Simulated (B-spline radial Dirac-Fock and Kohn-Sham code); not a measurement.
Calculated with a B-spline atomic structure program, using multi-electron Dirac-Fock with separately optimised hole states, Breit and Lamb-shift corrections added in first order. Free atoms and ions in their tabulated ground configurations, energies from the vacuum level.

Task: Order these levels by binding energy, lowest first.
A. Cf³⁺ 4p3/2
B. Cu²⁺ 2p3/2
C. Fr⁺ 4p3/2
D. Pm²⁺ 3p1/2
E. Cd⁴⁺ 3p1/2
F. Br⁺ 2p1/2

Result: E (720.8 eV), C (853.6 eV), B (969.3 eV), A (1333.8 eV), D (1492.2 eV), F (1618.1 eV).
